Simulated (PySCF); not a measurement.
**Ni(AsH3)2(CO)2: computed shieldings and shifts**

Ni(AsH3)2(CO)2, C2H6As2NiO2, point group C1.

Geometry (Å), atoms numbered from 1 in this order:
```xyz
13

Ni   -0.568    0.029   -0.394
As   -0.481   -0.060    1.892
H     0.216   -1.184    2.643
H    -1.760   -0.137    2.707
H     0.138    1.047    2.732
As    1.623    0.009   -1.046
H     2.557   -1.147   -0.726
H     2.619    1.084   -0.641
H     1.977    0.056   -2.522
C    -1.304    1.552   -0.903
O    -1.809    2.512   -1.272
C    -1.333   -1.442   -1.007
O    -1.844   -2.371   -1.441
```

GIAO calculations in PySCF 2.14.0 with density-fitted response routines on the PBE0-D3(BJ)/def2-SVP structure: isolated species, non-relativistic, equivalent atoms averaged; basis pcSseg-1 (pcSseg-2 on Ni).

(1) Give the isotropic shieldings (ppm) with B3LYP, PBE, PBE0.

(2) And the chemical shifts, against references computed in the same way?

(3) Which part of the shielding of As2/As6 depends on the functional?

(4) What couplings does PBE/pcJ-1 (pcSseg-1 on As, pcSseg-1 on Ni) (without the spin–dipole term) give?

Answers

(1) 
```csv
atoms,environment,B3LYP,PBE,PBE0
As2/As6,"arsenic bonded to Ni, 3 H",1667,1663,1715
Ni1,"Ni bonded to 2 C, 2 As",-1616,-1419,-1618
O11/O13,oxygen bonded to C,-65.3,-58.9,-64.6
C10/C12,"carbon bonded to Ni, O",-27.9,-18.0,-24.0
H3/H4/H5/H7/H8/H9,hydrogen on an arsenic bonded to Ni,27.82,27.42,27.66
HOMO–LUMO gap (eV),–,5.26,3.60,5.75
```

(2) 
| atoms | nucleus, reference | B3LYP | PBE | PBE0 |
| --- | --- | --- | --- | --- |
| As2/As6 | 75As, AsH3 | 197 | 209 | 195 |
| O11/O13 | 17O, H2O | 399.3 | 393.6 | 399.1 |
| C10/C12 | 13C, TMS | 207.1 | 198.0 | 208.4 |
| H3/H4/H5/H7/H8/H9 | 1H, TMS | 3.56 | 3.78 | 3.61 |

(3) Diamagnetic: B3LYP 2875, PBE 2876, PBE0 2876 ppm; paramagnetic: B3LYP -1209, PBE -1213, PBE0 -1161 ppm. The diamagnetic part, set mainly by inner electrons, hardly moves; the paramagnetic part goes with low-lying magnetically allowed excitations and carries the spread.

(4) 1J(C10,O11) = 32.2, 2J(H3,H4) = -8.0, 2J(C10,C12) = 3.8, 3J(H3,C10) = 4.1 Hz (averaged over equivalent pairs; isotopes 13C, 17O, 1H).

Relativistic effects, spin–orbit coupling among them, are left out; they matter for As and for the light atoms bonded to it. Unscaled 17O shifts of doubly bonded oxygen tend to come out too high, by tens of ppm or more. Experimental scales use liquid or dissolved standards, which lie at an offset from isolated H2O (liquid H2O: subtract about 36 ppm).

Timing: 4 timed runs behind this (inputs of 13 atoms) took 40 s to 2.2 min of wall time each, on one thread of AMD EPYC 9B45. Among them: B3LYP/pcSseg-1 Ni:pcSseg-2 NMR shielding, 40 s; PBE0/pcSseg-1 Ni:pcSseg-2 NMR shielding, 62 s; PBE/pcSseg-1 Ni:pcSseg-2 NMR shielding, 2.2 min. Each time covers all that its run computed. The hosts were shared with other jobs, which can slow a run.
